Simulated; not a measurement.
Program: an electronic-structure code. Geometries: PBE0-D4/def2-TZVP. ΔE: electronic, gas phase. CCSD(T)/CBS is the MP2 limit (def2-TZVPP, def2-QZVPP) plus CCSD(T) − MP2 in def2-TZVPP, frozen cores. This one scheme is used for every species. DFT in def2-TZVPP. HSE06 is defined as in plane-wave codes. Each species was taken in one conformer, which may not be the lowest.

`CC(=N)Cl` + `BO` → `BOC(=N)Cl` + CH₄  (substitution at a C–C bond)

**Question.** Is it downhill or uphill in electronic energy at CCSD(T)/CBS, and by how much? (Best estimate.)

**Answer.** Computed: Uphill: ΔE = +49.2 kJ/mol.

**Question.** What do these levels give: r2SCAN0-D4, PBE, HSE06, CAM-B3LYP, HF/def2-SVP, CCSD(T)/def2-SVP? (Estimate.)

**Answer.** The calculation gave: r2SCAN0-D4 43.4, PBE 45.2, HSE06 45.5, CAM-B3LYP 41.2, HF/def2-SVP 41.2, CCSD(T)/def2-SVP 43.8 kJ/mol.

Largest T1 diagnostic among the species: 0.014.

At CCSD(T), def2-SVP lies −5.4 kJ/mol from the extrapolated value and def2-TZVPP −3.4 kJ/mol. In def2-TZVPP, CCSD(T) changes the Hartree–Fock value by +4.2 kJ/mol (the triples alone add −0.4 kJ/mol) and MP2 changes it by +7.1 kJ/mol.

Wall-clock times of runs on species here (5 to 8 atoms): CCSD(T)/def2-SVP single point (4 runs), 0.2 to 7.5 s each; PBE0-D4/def2-TZVP vibrational analysis (4 runs), 1.7 s to 3.9 min each. They ran on 2 threads of Arm Neoverse N1 or Arm Neoverse V2 (where recorded). Some hosts were shared, and the program was a development build.
